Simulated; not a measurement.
The numbers below are computed, except where a source is named.
Rh V, configuration [Ar] 3d10 4s1 4p6 4d5 5d1 (not the ground configuration). Code: a radial shooting solver on a logarithmic mesh with Libxc functionals. Model: scalar-relativistic Kohn-Sham, r2SCAN, spin-unpolarised, spherical densities, finite nucleus; meta-GGA in the generalised Kohn-Sham scheme; Fermi nuclear charge, rms radius 4.4945 fm.

Unscreened Slater integrals over Kohn-Sham orbitals (eV).

integral,value
"F0(5d,5d)",7.4117
"F2(5d,5d)",4.0505
"F4(5d,5d)",2.7860
"F0(5d,4d)",9.3680
"F2(5d,4d)",2.3260
"F4(5d,4d)",1.0730
"G0(5d,4d)",0.59272
"G2(5d,4d)",0.73038
"G4(5d,4d)",0.60016
"F0(5d,4p)",9.5678
"F2(5d,4p)",2.0080
"G1(5d,4p)",0.91682
"G3(5d,4p)",0.68972
"F0(5d,4s)",9.6468
"G2(5d,4s)",0.87464
"F0(4d,4d)",19.673
"F2(4d,4d)",10.076
"F4(4d,4d)",6.6919
"F0(4d,4p)",21.361
"F2(4d,4p)",10.861
"G1(4d,4p)",13.735
"G3(4d,4p)",8.4981
"F0(4d,4s)",21.993
"G2(4d,4s)",10.284
"F0(4p,4p)",23.608
"F2(4p,4p)",12.497
"F0(4p,4s)",24.486
"G1(4p,4s)",16.726
"F0(4s,4s)",25.489

Derived for the open shells (J is the average intra-shell exchange parameter used in DFT+U). 4d: Racah B = F2/49 - 5 F4/441 = 0.1298 eV, C = 35 F4/441 = 0.5311 eV, C/B = 4.09, F4/F2 = 0.664, J = (F2 + F4)/14 = 1.198 eV. 5d: Racah B = F2/49 - 5 F4/441 = 0.05108 eV, C = 35 F4/441 = 0.2211 eV, C/B = 4.33, F4/F2 = 0.688, J = (F2 + F4)/14 = 0.4883 eV.

Run time: the calculation behind this needed 0.07 s of wall time on one thread (processor not recorded).
